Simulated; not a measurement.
```xyz
12

C    -0.945   -0.694   -0.379
C     0.235   -1.108    0.527
Sn    1.041    0.880    0.972
Si   -0.367    0.944   -1.159
H    -1.821   -0.462    0.236
H    -1.251   -1.474   -1.082
H    -0.053   -1.725    1.378
H     0.999   -1.647   -0.039
H     0.393    1.568    2.398
H     2.741    1.055    1.016
H     0.456    0.725   -2.383
H    -1.427    1.938   -1.484
```

Charge 0, multiplicity 1. Sn: def2 effective core potential.

Q: List the B3LYP/def2-TZVPP orbital energies in eV. (Best estimate.)

A: Computed: Occupied: -1798.82, -276.83, -276.72, -143.37, -138.34, -98.70, -98.67, -98.66, -93.19, -93.17, -93.15, -27.46, -27.43, -27.41, -27.37, -27.34, -20.62, -16.60, -14.53, -12.92, -12.09, -11.46, -10.12, -9.36, -8.85, -8.53, -7.36, -6.80. Lowest empty: -0.65, -0.24, 0.17, 0.54, 1.16, 1.46, 1.67, 1.83.

B3LYP here is the variant with VWN-RPA as its local correlation; programs differ in this.
